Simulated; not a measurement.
Compare A (`ClB[CH2][SnH3]`) with its isomer B (`C[BH][SnH2][Cl]`).

Computed with an electronic-structure code on PBE0-D4/def2-TZVP structures; ΔE is electronic, products minus reactants. CCSD(T)/CBS adds triple-zeta CCSD(T) − MP2 to the extrapolated MP2 energy (def2 sets, frozen cores). Functionals use def2-TZVPP. B3LYP here is the variant with VWN-RPA as its local correlation; programs differ in this. def2 core potentials past Kr. For Sn outer-core shells are correlated without core-valence functions, which leaves a few kJ/mol of doubt a bond. One conformer a species, not always the lowest.

Task: Which is lower in electronic energy at CCSD(T)/CBS, and by how much? (An estimate is asked.)

Result: the program gave: A, by 19.4 kJ/mol.

Task: Give E(B) − E(A) in kJ/mol with B3LYP-D4, PBE-D4, CCSD(T)/def2-TZVPP, B2PLYP, CCSD/def2-TZVPP, r2SCAN-D4, MP2/def2-TZVPP. (Estimate.)

Result: Computed: B3LYP-D4 16.5, PBE-D4 21.3, CCSD(T)/def2-TZVPP 28.7, B2PLYP 19.6, CCSD/def2-TZVPP 23.9, r2SCAN-D4 20.1, MP2/def2-TZVPP 33.4. None reverses the order clearly.

Largest T1 diagnostic: 0.012.

In def2-TZVPP, CCSD(T) changes the Hartree–Fock value by +26.9 kJ/mol (the triples alone add +4.8 kJ/mol) and MP2 changes it by +31.6 kJ/mol. The D4 term adds +4.2 kJ/mol with B3LYP and +2.1 kJ/mol with PBE0; it sums over pairs of atoms, weighted by their polarisabilities, and B3LYP, whose exchange is more repulsive, gets the larger term.

Wall-clock times of runs on species here (10 atoms): PBE-D4/def2-TZVPP single point (2 runs), 1.4 to 2.5 s each; r2SCAN-D4/def2-TZVPP single point (2 runs), 2.3 to 4.5 s each; PBE0-D4/def2-TZVP relaxation (2 runs), 63 to 66 s each; CCSD(T)/def2-TZVPP single point (2 runs), 38 s to 2.5 min each. They ran on 4 threads of Arm Neoverse V1 or Intel Xeon 6975P-C. The hosts were shared with other jobs. The program was a development build.
